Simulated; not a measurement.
Bk4+, configuration [Rn] 5f7. All-electron calculation, Dirac Kohn-Sham, AM05, spin-unpolarised, spherical densities, finite nucleus; open shells fill j = l - 1/2 first; Fermi nuclear charge, rms radius 5.82 fm (estimated from 0.836 A^(1/3) + 0.57 fm). Program: a radial shooting solver on a logarithmic mesh with Libxc functionals.

Normalised radial functions P(r) = r R(r) (large component), r in bohr:

r,6p1/2
0.0005185,0.0088
0.000805,0.0128
0.00125,0.0189
0.001925,0.0280
0.00299,0.0425
0.004642,0.0653
0.007208,0.0997
0.01119,0.1453
0.01724,0.1877
0.02677,0.1852
0.04156,0.0667
0.06453,-0.1664
0.1002,-0.2550
0.1556,0.1035
0.2396,0.3649
0.3721,-0.2276
0.5777,-0.4673
0.8971,0.5318
1.393,0.9892
2.146,0.4685
3.331,0.0672
5.173,0.0019

6p1/2: eigenvalue -74.847 eV, 4 radial nodes at r = 0.0477, 0.142, 0.328, 0.731 bohr, <r> = 1.43 bohr, 90 % of the charge inside 2.03 bohr.

Run time: the calculation behind this needed 0.17 s of wall time on one thread (processor not recorded).
